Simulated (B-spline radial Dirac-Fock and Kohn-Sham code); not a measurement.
## How the binding energies of Mt⁶⁹⁺ add up

System: the Mt⁶⁹⁺ ion in the configuration [Kr] 4d4 (predicted ground configuration); nuclear rms radius 6.0196 fm (A = 277).

Method: multi-electron Dirac-Fock with separately optimised hole states, Breit and Lamb-shift corrections added in first order. Computed with a B-spline atomic structure program. The model has no electron correlation. Energies are counted from the vacuum level.

All terms are in eV, carry their sign (relaxation lowers the binding energy) and add up to the binding energy; ⟨r⟩ is the mean radius of the orbital in the initial state.

| subshell | −ε (Koopmans) | relaxation | Breit | QED | binding energy | ⟨r⟩ (bohr) |
| --- | --- | --- | --- | --- | --- | --- |
| 1s | 183180.1 | -81.24 | -892.10 | -477.28 | 181729.5 | 0.010 |
| 2s | 40420.9 | -31.99 | -125.12 | -89.43 | 40174.3 | 0.042 |
| 2p1/2 | 39378.1 | -39.19 | -206.16 | -16.71 | 39116.1 | 0.033 |
| 2p3/2 | 30062.8 | -28.92 | -92.73 | -13.38 | 29927.8 | 0.046 |
| 3s | 13890.7 | -8.41 | -28.93 | -20.89 | 13832.4 | 0.111 |
| 3p1/2 | 13413.5 | -9.84 | -46.53 | -4.54 | ? | 0.103 |
| 3p3/2 | 11095.1 | -6.91 | -20.43 | -4.18 | 11063.6 | 0.124 |
| 3d3/2 | 10383.5 | -9.35 | -19.24 | 1.08 | 10356.0 | 0.106 |
| 3d5/2 | 9972.0 | -8.33 | -13.17 | 0.18 | 9950.7 | 0.112 |
| 4s | 6497.5 | -1.33 | -9.72 | -6.89 | 6479.5 | 0.225 |
| 4p1/2 | 6267.0 | -1.56 | -15.10 | -1.44 | 6248.9 | 0.219 |
| 4p3/2 | 5484.6 | -1.08 | -6.51 | -1.44 | 5475.6 | 0.251 |
| 4d | 5084.0 | -1.19 | -4.70 | 0.12 | 5078.2 | 0.246 |

Q: Which binding energy belongs in the row of 3p1/2?

A: 13352.6 eV, the sum of the terms in that row (to rounding).

For the deepest level, K (1s), the Breit terms make up -0.491 % of the binding energy, QED -0.263 % and orbital relaxation -0.045 %.

Going to the tabulated ground configuration of the next ion removes an electron from N4,5 (4d), computed at 5078.2 eV. NIST lists 5160 ± 50 eV as the ionisation energy of this species (theoretical), +81.79 eV from the computed value. Where a p, d or f shell is open in either ion the computed value averages over both j values and all terms, while the table refers to the lowest levels; that difference holds spin-orbit splitting (largest in heavy or highly charged ions), term energies where several electrons share open shells, and correlation, and it can reach 10 % or more.
